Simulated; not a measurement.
Someone proposes this structure and relaxes it. [Y(OH)4]−, start shape: trigonal monopyramidal.

```xyz
9

Y      0.0977     0.0000    -0.4941
O      0.0977     0.0000     1.9639
H     -0.7814     0.0000     2.3738
O      2.5557     0.0000    -0.4941
H      2.9656     0.0000     0.3850
O     -1.1313     2.1287    -0.4941
H     -1.3363     2.4837    -1.3732
O     -1.1313    -2.1287    -0.4941
H     -1.3363    -2.4837    -1.3732
```
Charge -1, spin multiplicity 1.

The numbers are results of B3LYP (VWN5)-D3(BJ)/def2-TZVPD with def2 ECPs, restricted as run, not measurements.

After 28 energy evaluations the energy has fallen by 254.8 kJ/mol and the intended bonds are there, in a shape that is tetrahedral. The end point (Cs): first-order saddle, 72i cm⁻¹. The lowest imaginary mode moves mainly H3. The symmetry of the start probably held the run here.
Pushed off the saddle, the structure relaxes by a further 0.59 kJ/mol and now the bonds are those of the previous point, in a shape that is tetrahedral (now against before: another conformation, H–O–Y–O torsions 15/105° against 0/3/60/116°). The end point (S4): minimum.

Final geometry:
```xyz
9

Y      0.0002    -0.0154     0.0002
O     -0.2083     0.0650     2.1254
H     -0.6852    -0.3766     2.8274
O      2.0736     0.1382    -0.4929
H      2.9300     0.0696    -0.0722
O     -1.0464     1.5970    -0.9333
H     -0.8626     2.4336    -1.3594
O     -0.8186    -1.8612    -0.6983
H     -1.3826    -2.1912    -1.3969
```

Bonds are judged by distance (1.2 times the sum of covalent radii, 1.32 for bridging hydrogen, 1.5 where pieces are held stiffly; atoms across a flat four-ring of two O, N, S or halogen bridges, and doubly bridged s-block atoms, are not joined).
